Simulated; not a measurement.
Question: Predict a relaxed structure of `C[Si](C)(C)[Si](C)(C)[Si](C)(C)[Si](C)(C)[Si](C)(C)[Si](C)(C)C`, charge 0, singlet, at PBE-D4/def2-SVP.

Answer: 
```xyz
62

C    -0.654    1.267   -5.497
Si   -0.597   -0.184   -4.266
C    -2.329   -0.422   -3.522
C    -0.096   -1.760   -5.205
Si    1.004    0.318   -2.607
C     2.726    0.305   -3.440
C     0.672    2.075   -1.936
Si    1.019   -1.281   -0.869
C     2.798   -1.432   -0.184
C     0.536   -2.991   -1.579
Si   -0.447   -0.813    0.924
C    -2.233   -0.537    0.308
C    -0.436   -2.390    2.010
Si    0.152    1.059    2.241
C    -0.741    2.623    1.602
C     2.033    1.384    2.254
Si   -0.591    0.715    4.455
C    -2.438    0.258    4.450
C    -0.366    2.333    5.434
C     0.404   -0.654    5.322
H    -0.954    2.209   -4.993
H    -1.384    1.070   -6.311
H     0.338    1.435   -5.965
H    -3.072   -0.629   -4.321
H    -2.351   -1.271   -2.808
H    -2.664    0.483   -2.975
H     0.912   -1.652   -5.657
H    -0.814   -1.973   -6.025
H    -0.074   -2.642   -4.534
H     2.770    1.036   -4.274
H     2.962   -0.697   -3.853
H     3.522    0.569   -2.712
H     0.756    2.825   -2.750
H     1.395    2.350   -1.141
H    -0.349    2.148   -1.509
H     2.844   -2.168    0.646
H     3.492   -1.773   -0.981
H     3.171   -0.462    0.201
H     0.612   -3.776   -0.798
H    -0.504   -2.991   -1.963
H     1.208   -3.278   -2.415
H    -2.296    0.345   -0.361
H    -2.605   -1.418   -0.256
H    -2.918   -0.366    1.164
H     0.573   -2.588    2.425
H    -0.738   -3.276    1.412
H    -1.143   -2.299    2.860
H    -1.840    2.471    1.579
H    -0.532    3.485    2.270
H    -0.411    2.898    0.580
H     2.594    0.491    2.598
H     2.280    2.226    2.934
H     2.400    1.647    1.240
H    -3.042    1.045    3.953
H    -2.620   -0.695    3.912
H    -2.821    0.141    5.486
H    -0.947    3.163    4.980
H     0.700    2.640    5.459
H    -0.710    2.214    6.484
H     0.070   -0.774    6.374
H     1.486   -0.409    5.337
H     0.285   -1.631    4.813
```
 This is one stationary point.

Single mean-field runs in def2-SVP are fitted with def2-universal-jkfit.

The PBE-D4/def2-SVP relaxation behind this (62 atoms in its input) took 28 s (wall time) on one NVIDIA H100 GPU, with 2 threads of AMD EPYC 7R13. Launch command: `dft run in.yaml --threads 2 --pin off --events-out ev --progress --plain --max-ram 32768MiB --backend cuda --devices 0, --max-vram 18GiB`. The host and GPU were shared, so the time is rough. The program was a development build.
